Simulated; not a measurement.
Pa73+, 18 electrons, occupied as [Ar]. Calculated with a radial shooting solver on a logarithmic mesh with Libxc functionals: scalar-relativistic Kohn-Sham, BLYP, spin-polarised, spherical densities, finite nucleus; Fermi nuclear charge, rms radius 5.6995 fm.

Unscreened Slater integrals over Kohn-Sham orbitals (cm^-1). They are taken over the spin-up orbitals.

F0(3p,3p): 1378200
F2(3p,3p): 685050
F0(3p,3s): 1381300
G1(3p,3s): 897950
F0(3p,2p): 1826900
F2(3p,2p): 473360
G0(3p,2p): 192040
G2(3p,2p): 212460
F0(3p,2s): 1791200
G1(3p,2s): 152710
F0(3s,3s): 1387800
F0(3s,2p): 1810500
G1(3s,2p): 193120
F0(3s,2s): 1789400
G0(3s,2s): 157450
F0(2p,2p): 3734100
F2(2p,2p): 1755300
F0(2p,2s): 3549400
G1(2p,2s): 2065100
F0(2s,2s): 3440500

Cost: the run behind this took 0.1 s on one thread (processor not recorded).
